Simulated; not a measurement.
Results of a calculation; reference values are marked as such.
Bk III, configuration [Rn] 5f9. Code: a radial shooting solver on a logarithmic mesh with Libxc functionals. Model: Dirac Kohn-Sham, exchange-only PBE, spin-unpolarised, spherical densities, finite nucleus; open shells fill j = l - 1/2 first; Fermi nuclear charge, rms radius 5.82 fm (estimated from 0.836 A^(1/3) + 0.57 fm).

Normalised radial functions P(r) = r R(r) (large component), r in bohr:

```
   r/bohr * 5d5/2 (the largest magnitude, 1.31, reaches the edge; | marks zero)
 0.001447                             *
 0.002265                             *
 0.003517                             *
 0.005461                             *
 0.008548                             *
  0.01327                             |*
  0.02077                             |*
  0.03225                             |   *
  0.05008                             |       *
  0.07839                             |          *
   0.1217                             |     *
    0.189                    *        |
   0.2958               *             |
   0.4593                             |        *
   0.7189                             |                          *
    1.116                             |               *
    1.733                             |  *
    2.713                             *
    4.212                             *
```

5d5/2: eigenvalue -128.48 eV, 2 radial nodes at r = 0.148, 0.398 bohr, <r> = 0.803 bohr, 90 % of the charge inside 1.17 bohr.

The calculation behind this took 0.21 s on one thread (processor not recorded).
